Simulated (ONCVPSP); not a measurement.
**Cutoff test, Hf, ONCV**

* Element: hafnium
* Generator: ONCVPSP 4.0.1
* Type: optimised norm-conserving Vanderbilt (ONCV)
* Functional: LDA (Perdew-Wang 92)
* Relativity: non-relativistic
* Frozen core: [Kr] 4d10 4f14
* Valence charge: 12
* Reference configuration: 5s2 5p6 5d2 6s2
* Partial waves: 5s+6s: rc 1.95 bohr, ncon 5, nbas 9, qcut 7.4 1/bohr, 3 projectors, debl 3.3 Ha; 5p: rc 1.65 bohr, ncon 3, nbas 6, qcut 8.6 1/bohr, 2 projectors, debl 3.7 Ha; 5d: rc 2.20 bohr, ncon 4, nbas 8, qcut 7.5 1/bohr, 2 projectors, debl 3.1 Ha
* Local potential: polynomial inside 1.50 bohr (lpopt 5, dvloc0 0 Ha)
* Core correction: none

For each optimised wave give the share of its norm inside rc, the residual kinetic energy above qcut (Ha) and the cutoffs (Ha) for errors of 10, 1, 0.1 and 0.01 mHa per electron.

```csv
wave,norm inside rc,residual KE,10 mHa,1 mHa,0.1 mHa,0.01 mHa
5s,0.942,1.3e-06,15.0,19.0,22.3,25.2
6s,0.055,4.4e-07,11.1,16.5,20.6,23.8
s projector 3,0.120,9.9e-06,16.2,20.8,24.3,27.6
5p,0.742,1.2e-06,17.4,24.0,28.8,32.5
p projector 2,0.087,1.2e-06,17.7,25.1,30.0,33.6
5d,0.545,4.2e-09,9.3,13.1,16.5,19.6
d projector 2,0.132,2.6e-08,11.3,14.6,17.4,19.8
```

The occupied waves need 24 Ha and 29 Ha for 1 and 0.1 mHa.

Time and hardware: the ONCVPSP run behind this took 5.3 s (wall time) on one thread (processor not recorded).
